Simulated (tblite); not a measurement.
Parent: `[NH2:1][Si@@H:2]1[CH2:3][O:4][CH2:5][SiH2:6][NH:7]1` with H–N1–Si2–C3 -55° and 169°, N1–Si2–C3–O4 -154°, Si2–C3–O4–C5 71°, C3–O4–C5–Si6 -75°, O4–C5–Si6–N7 45°, C2H10N2OSi2.

Structures optimised with GFN2-xTB, isolated species. One conformer each, not checked by frequencies here.

| coordinate of the parent | value |
| --- | --- |
| N1–Si2 | 1.725 Å |
| Si2–C3 | 1.903 Å |
| C3–O4 | 1.417 Å |
| O4–C5 | 1.419 Å |
| C5–Si6 | 1.907 Å |
| Si6–N7 | 1.728 Å |
| Si2–N7 | 1.734 Å |
| N1–Si2–C3 | 107.9° |
| N1–Si2–N7 | 106.6° |
| C3–Si2–N7 | 106.2° |
| Si2–C3–O4 | 113.0° |
| C3–O4–C5 | 113.7° |
| O4–C5–Si6 | 112.9° |
| C5–Si6–N7 | 104.5° |
| Si2–N7–Si6 | 124.5° |

Task: How does the shared frame change in `[CH2:1]1[O:2][CH2:3][SiH2:4][NH:5][SiH2:6]1` with Si6–C1–O2–C3 73°, C1–O2–C3–Si4 -74°, O2–C3–Si4–N5 43°, C3–Si4–N5–Si6 -23°, C2H9NOSi2? Atoms pair as Si2 = Si6, C3 = C1, O4 = O2, C5 = C3, Si6 = Si4, N7 = N5 (parent first).

Result: 
```tsv
parent	relative	value in the relative	change
Si2–C3	Si6–C1	1.909 Å	+0.006
C3–O4	C1–O2	1.418 Å	+0.001
O4–C5	O2–C3	1.418 Å	-0.001
C5–Si6	C3–Si4	1.909 Å	+0.002
Si6–N7	Si4–N5	1.734 Å	+0.006
Si2–N7	Si6–N5	1.734 Å	0.000
C3–Si2–N7	C1–Si6–N5	104.5°	-1.7
Si2–C3–O4	Si6–C1–O2	113.1°	+0.1
C3–O4–C5	C1–O2–C3	113.7°	0.0
O4–C5–Si6	O2–C3–Si4	113.0°	+0.1
C5–Si6–N7	C3–Si4–N5	104.3°	-0.2
Si2–N7–Si6	Si6–N5–Si4	125.6°	+1.1
```

Of the parent's bonds, Si2–C3 and Si6–N7 change most and about equally (+0.006 Å). Point group C1 → Cs.

Task: How does the shared frame change in `[CH3:1][CH2:2][Si@@:3]1([NH2:4])[CH2:5][O:6][CH2:7][SiH2:8][NH:9]1` with C1–C2–Si3–N4 -68°, C2–Si3–N4–H 46° and -177°, C2–Si3–C5–O6 168°, Si3–C5–O6–C7 -74°, C5–O6–C7–Si8 73°, O6–C7–Si8–N9 -45°, C4H14N2OSi2? Atoms pair as N1 = N4, Si2 = Si3, C3 = C5, O4 = O6, C5 = C7, Si6 = Si8, N7 = N9 (parent first).

Result: 
```csv
parent,relative,value in the relative,change
N1–Si2,N4–Si3,1.733 Å,+0.008
Si2–C3,Si3–C5,1.920 Å,+0.017
C3–O4,C5–O6,1.421 Å,+0.004
O4–C5,O6–C7,1.419 Å,0.000
C5–Si6,C7–Si8,1.908 Å,+0.001
Si6–N7,Si8–N9,1.726 Å,-0.002
Si2–N7,Si3–N9,1.742 Å,+0.008
N1–Si2–C3,N4–Si3–C5,114.0°,+6.1
N1–Si2–N7,N4–Si3–N9,108.1°,+1.5
C3–Si2–N7,C5–Si3–N9,103.5°,-2.7
Si2–C3–O4,Si3–C5–O6,111.7°,-1.3
C3–O4–C5,C5–O6–C7,113.6°,-0.1
O4–C5–Si6,O6–C7–Si8,113.2°,+0.3
C5–Si6–N7,C7–Si8–N9,104.3°,-0.2
Si2–N7–Si6,Si3–N9–Si8,123.4°,-1.1
```

Of the parent's bonds, Si2–C3 changes most (+0.017 Å). Bonds of the relative outside the shared frame: C1–C2 1.523, C2–Si3 1.899 Å. Point group C1 → C1.

Task: How does the shared frame change in `[NH2:1][Si@@H:2]1[CH2:3][O:4][C@@H:5]([CH:6]=[O:7])[SiH2:8][NH:9]1` with H–N1–Si2–C3 42° and -175°, O4–C5–C6–O7 -167°, N1–Si2–C3–O4 -157°, Si2–C3–O4–C5 72°, C3–O4–C5–C6 165°, O4–C5–Si8–N9 46°, C3H10N2O2Si2? Atoms pair as N1 = N1, Si2 = Si2, C3 = C3, O4 = O4, C5 = C5, Si6 = Si8, N7 = N9 (parent first).

Result: 
```json
{"parent": "N1–Si2", "relative": "N1–Si2", "value in the relative": "1.720 Å", "change": "-0.005"}
{"parent": "Si2–C3", "relative": "Si2–C3", "value in the relative": "1.907 Å", "change": "+0.004"}
{"parent": "C3–O4", "relative": "C3–O4", "value in the relative": "1.418 Å", "change": "+0.001"}
{"parent": "O4–C5", "relative": "O4–C5", "value in the relative": "1.413 Å", "change": "-0.006"}
{"parent": "C5–Si6", "relative": "C5–Si8", "value in the relative": "1.934 Å", "change": "+0.027"}
{"parent": "Si6–N7", "relative": "Si8–N9", "value in the relative": "1.727 Å", "change": "-0.001"}
{"parent": "Si2–N7", "relative": "Si2–N9", "value in the relative": "1.751 Å", "change": "+0.017"}
{"parent": "N1–Si2–C3", "relative": "N1–Si2–C3", "value in the relative": "107.3°", "change": "-0.6"}
{"parent": "N1–Si2–N7", "relative": "N1–Si2–N9", "value in the relative": "115.4°", "change": "+8.8"}
{"parent": "C3–Si2–N7", "relative": "C3–Si2–N9", "value in the relative": "104.8°", "change": "-1.4"}
{"parent": "Si2–C3–O4", "relative": "Si2–C3–O4", "value in the relative": "113.5°", "change": "+0.5"}
{"parent": "C3–O4–C5", "relative": "C3–O4–C5", "value in the relative": "113.8°", "change": "+0.1"}
{"parent": "O4–C5–Si6", "relative": "O4–C5–Si8", "value in the relative": "111.5°", "change": "-1.4"}
{"parent": "C5–Si6–N7", "relative": "C5–Si8–N9", "value in the relative": "102.2°", "change": "-2.3"}
{"parent": "Si2–N7–Si6", "relative": "Si2–N9–Si8", "value in the relative": "128.1°", "change": "+3.6"}
```

Of the parent's bonds, C5–Si6 changes most (+0.027 Å). Bonds of the relative outside the shared frame: C5–C6 1.471, C6=O7 1.207 Å. Point group C1 → C1.

These are computed values.

Time and hardware: 4 timed runs behind this (GFN2-xTB geometry optimisation; inputs of 15 to 23 atoms) needed 1.2 to 2.4 s of wall time each, on one thread of Arm Neoverse N1 or Arm Neoverse V1. The hosts were shared with other jobs.
